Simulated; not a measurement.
```yaml
crystal:
  periodic: [false, false, false]
  atoms:
    - {symbol: Li, position_ang: [-2.673415, 0.545617, -0.392848]}
    - {symbol: F, position_ang: [-2.518288, -0.617585, 1.234229]}
    - {symbol: Li, position_ang: [-1.743084, 0.674066, 2.131263]}
    - {symbol: F, position_ang: [-1.511572, 1.701975, 1.171133]}
    - {symbol: Li, position_ang: [-0.601038, 3.034380, 0.324094]}
    - {symbol: F, position_ang: [0.107234, 2.850999, -1.053726]}
    - {symbol: Li, position_ang: [-0.784330, 1.412707, -2.601546]}
    - {symbol: F, position_ang: [-2.427781, 0.548216, -1.632709]}
    - {symbol: Li, position_ang: [-1.455306, -1.169908, -2.015315]}
    - {symbol: F, position_ang: [0.156208, -0.119786, -2.926159]}
    - {symbol: F, position_ang: [-0.870718, -2.182756, -1.078056]}
    - {symbol: Li, position_ang: [-1.473796, -2.030564, 0.679031]}
    - {symbol: F, position_ang: [-0.312536, -2.320845, 1.577956]}
    - {symbol: Li, position_ang: [0.430367, -2.669043, -0.195324]}
    - {symbol: Li, position_ang: [0.732884, -1.566322, 2.599449]}
    - {symbol: F, position_ang: [-0.026202, 0.156967, 2.697781]}
    - {symbol: Li, position_ang: [1.293098, 1.227703, 2.081180]}
    - {symbol: F, position_ang: [1.049555, 2.726577, 1.066743]}
    - {symbol: Li, position_ang: [1.852922, 2.086501, -0.617584]}
    - {symbol: F, position_ang: [2.120752, -0.334345, 1.987785]}
    - {symbol: Li, position_ang: [1.574591, -0.530662, -2.122929]}
    - {symbol: F, position_ang: [1.750285, -2.221913, -1.114835]}
    - {symbol: Li, position_ang: [2.593944, -0.952798, 0.139723]}
    - {symbol: F, position_ang: [2.748464, 0.426686, -1.232174]}
basis:
  gaussian: {orbitals: def2-SVPD}
hamiltonian: {xc: {name: wB97M-V}}
scf: {omitted_lower_state_checks: [starts]}
output: {forces: true}
```

```sh
$ dft run in.yaml --threads 4 --pin off --events-out ev --progress --plain --max-ram 6963MiB
```

**Question.** Does this run fit into the memory that it is given?

**Answer.** No. It has 420 basis functions, and the program plans for 8 GiB where 7 GiB are given.

Timing: the run behind this (24 atoms in its input) lasted 25 s of wall time on 4 threads of Arm Neoverse V2. The host was shared with other jobs. The program was a development build.
